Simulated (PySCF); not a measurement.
Predicted microwave data (CAM-B3LYP/def2-SVPD in PySCF (dipole) on a GFN2-xTB geometry, gas phase) for one isomer of C4H10NPSi:

| Quantity | Value |
| --- | --- |
| Rotational constants | A = 3028, B = 811.5, C = 674.3 MHz |
| Dipole components | \|μa\| = 1.43 D, \|μb\| = 0.72 D, \|μc\| = 0.48 D |
| Inertial defect | -40.18 u·Å² |
| κ | -0.88 |

Question: Which candidate fits, each taken in the one conformer that was computed?
A. `[PH2:1][SiH2:2]/[N:3]=[CH:4]/[CH:5]1[CH2:6][CH2:7]1` with H–P1–Si2–N3 66° and 159°, P1–Si2–N3–C4 108°, N3–C4–C5–C6 -146°
B. `[CH2:1]=[CH:2][CH2:3]/[CH:4]=[N:5]/[SiH2:6][PH2:7]` with C1–C2–C3–C4 -22°, C2–C3–C4–N5 120°, C4–N5–Si6–P7 103°, N5–Si6–P7–H 156° and 63°
C. `[CH2:1]=[CH:2][C:3](=[CH2:4])[Si@@H:5]([NH2:6])[PH2:7]` with C1–C2–C3–C4 -174°, C2–C3–Si5–N6 64°, C3–Si5–N6–H 165° and -51°, C3–Si5–P7–H -80° and -172°

Answer: B. It is C=CC/C=N/[SiH2]P, an asymmetric top, point group C1. The candidates at the same level (rigid rotor, commonest isotopes):

| SMILES | A (MHz) | B (MHz) | C (MHz) | μa (D) | μb (D) | μc (D) | Δ (u·Å²) | point group | rotor |
| --- | --- | --- | --- | --- | --- | --- | --- | --- | --- |
| C=CC/C=N/[SiH2]P | 3028 | 811.5 | 674.3 | 1.43 | 0.72 | 0.48 | -40.18 | C1 | asymmetric top |
| C=CC(=C)[Si@@H](N)P | 2837 | 1153 | 899.1 | 0.96 | 1.26 | 0.53 | -54.32 | C1 | asymmetric top |
| P[SiH2]/N=C/C1CC1 | 4829 | 645.6 | 593.9 | 2.24 | 0.29 | 0.54 | -36.53 | C1 | near-prolate asymmetric top |

`P[SiH2]/N=C/C1CC1` has A 60 % too high; `C=CC(=C)[Si@@H](N)P` has B 42 % too high. No structure here is proved a minimum.

Cost: 3 timed runs behind this (TDDFT CAM-B3LYP/def2-SVPD; inputs of 17 atoms) took 51 s to 1.7 min of wall time each, on one thread of Arm Neoverse N1 or Arm Neoverse V1. The hosts were shared with other jobs, which can slow a run.
